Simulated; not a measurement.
Lr2+, 101 electrons, occupied as [Rn] 5f14 7s1. Calculated with a radial shooting solver on a logarithmic mesh with Libxc functionals: non-relativistic Kohn-Sham, exchange-only PBE, spin-polarised, spherical densities, point nucleus; open shells are filled with parallel spins first (spin-orbit coupling, left out, can overturn this in heavy ions); relativity is left out, which matters for an element this heavy.

Normalised radial functions P(r) = r R(r), r in bohr:

```
   r/bohr * 6s up (the largest magnitude, 0.985, reaches the edge; | marks zero)
0.0009212                             |*
 0.001269                             |*
 0.001733                             | *
 0.002387                             | *
 0.003287                             |  *
 0.004527                             |  *
 0.006234                             |  *
 0.008585                             |  *
  0.01182                             |  *
  0.01628                             |*
  0.02224                           * |
  0.03063                         *   |
  0.04218                        *    |
  0.05809                          *  |
     0.08                             |  *
   0.1102                             |      *
   0.1517                             |  *
   0.2089                     *       |
   0.2854                    *        |
   0.3931                             |     *
   0.5413                             |              *
   0.7454                             *
    1.027       *                     |
    1.414  *                          |
    1.947            *                |
    2.681                       *     |
    3.663                            *|
    5.044                             *
    6.946                             *
    9.566                             *
```

6s up: eigenvalue -59.506 eV, 5 radial nodes at r = 0.0186, 0.0682, 0.166, 0.352, 0.742 bohr, <r> = 1.44 bohr, 90 % of the charge inside 2.05 bohr.

The run behind this took 0.29 s on one thread (processor not recorded).
